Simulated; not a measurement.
## Which is lower?

The two ends of one reaction step of CH7BFNSi, singlet (PBE0-D4/def2-TZVP).

A:

B1  (0.394, 0.110, 0.479)
Si2  (1.413, 1.762, -0.110)
N3  (-0.592, -0.468, -0.314)
C4  (-1.377, -1.641, 0.005)
H5  (-0.798, -0.047, -1.205)
F6  (0.669, -0.455, 1.669)
H7  (0.946, 2.211, -1.454)
H8  (1.217, 2.892, 0.841)
H9  (2.876, 1.498, -0.201)
H10  (-2.445, -1.407, 0.040)
H11  (-1.223, -2.435, -0.731)
H12  (-1.078, -2.018, 0.981)
(Å)

B:

B1  (0.874, -0.441, 1.755)
Si2  (1.286, 0.906, 0.459)
N3  (0.092, -0.390, 0.619)
C4  (-1.029, -1.049, 0.000)
H5  (-0.420, 1.119, -2.679)
F6  (0.908, -1.195, 2.840)
H7  (-0.710, 1.665, -2.259)
H8  (0.736, 2.289, 0.438)
H9  (2.245, 0.763, -0.670)
H10  (-1.848, -0.344, -0.161)
H11  (-0.745, -1.459, -0.972)
H12  (-1.390, -1.864, 0.629)
(Å)

Computed with an electronic-structure code (basis: def2-TZVPP); correlated methods freeze the cores. B3LYP uses VWN-RPA correlation.

Q: Which structure is lower at CCSD(T), and by how much? (An estimate is asked for; the value comes from the calculation.)

A: By the calculation: A, by 166.9 kJ/mol (electronic energy, against the other). By their contacts, A is CH₇BFNSi ([CH3][NH][B]([F])[SiH3]) and B is a complex of CH₅BFNSi ([CH3][N]1[SiH2][B]1[F]) + H₂.

All methods give the same order:

```csv
method,E(B) − E(A) (kJ/mol)
SPW92,172.9
PBE-D4,156.7
BLYP-D4,155.3
r2SCAN-D4,162.7
B97M-V,160.4
PBE0-D4,168.3
B3LYP-D4,165.8
r2SCAN0-D4,170.4
BHLYP-D4,180.1
CAM-B3LYP-D4,174.5
wB97X-V,172.3
wB97M-V,164.6
B2PLYP,165.1
PBE-QIDH,170.7
RPA on PBE,163.2
HF,190.8
MP2,156.7
CCSD,172.8
CCSD(T),166.9
```

No T1 diagnostic of these runs exceeds 0.013.

Labels in which every atom is bracketed show which atoms are joined, not bond orders.

For scale, one of the runs: CCSD(T)/def2-TZVPP, 264 basis functions, launched by `dft run in.yaml --threads 8 --pin off --events-out ev --progress --plain --max-ram 19148MiB`. Time: 96 s of wall clock on 8 CPU threads of an Intel Xeon Platinum 8259CL; the host was shared. Peak host memory: 6.6 GiB.
